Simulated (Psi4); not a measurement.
Input for Psi4:
```
memory 2 GB

molecule mol {
0 1
C    -0.001492    0.046936   -1.121829
Cl    0.002286   -0.071932    1.719284
H    -0.032176    1.090666   -1.418473
H     0.905540   -0.427399   -1.483233
H    -0.879195   -0.479816   -1.483053
}

set {
  basis 6-31g
  reference rks
}

energy('cam-b3lyp')
print_variables()
```

This is chloromethane with its C–Cl bond stretched far past equilibrium, run spin-restricted, so its dipole moment isn't that of the relaxed molecule. What does this run give for the dipole moment, number of basis functions, nuclear repulsion energy, total energy?


```
Item                                Value
-------------------------  --------------
dipole moment                      5.19 D
number of basis functions              28
nuclear repulsion energy       36.7105 Eh
total energy               -499.944052 Ha
```
